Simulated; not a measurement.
Bk2+, 95 electrons, occupied as [Rn] 5f9 (the NIST ground configuration). Calculated with a radial shooting solver on a logarithmic mesh with Libxc functionals: Dirac Kohn-Sham, BLYP, spin-unpolarised, spherical densities, point nucleus; open shells fill j = l - 1/2 first.

Normalised radial functions P(r) = r R(r) (large component), r in bohr:

```
   r/bohr * 5d3/2 (the largest magnitude, 1.24, reaches the edge; | marks zero)
0.0006933                             *
0.0009321                             *
 0.001253                             *
 0.001685                             *
 0.002247                             *
 0.003021                             *
 0.004062                             *
 0.005461                             *
 0.007342                             *
 0.009872                             *
  0.01327                             |*
  0.01784                             |*
  0.02399                             |  *
    0.032                             |    *
  0.04302                             |      *
  0.05784                             |         *
  0.07776                             |           *
   0.1046                             |        *
   0.1406                             *
    0.189                  *          |
   0.2541             *               |
   0.3416                      *      |
   0.4556                             |           *
   0.6126                             |                          *
   0.8236                             |                          *
    1.107                             |               *
    1.489                             |     *
    2.002                             |*
    2.691                             *
    3.618                             *
    4.864                             *
```

5d3/2: eigenvalue -141.18 eV, 2 radial nodes at r = 0.142, 0.385 bohr, <r> = 0.775 bohr, 90 % of the charge inside 1.13 bohr.

The run behind this needed 0.22 s (wall time) on one thread (processor not recorded).
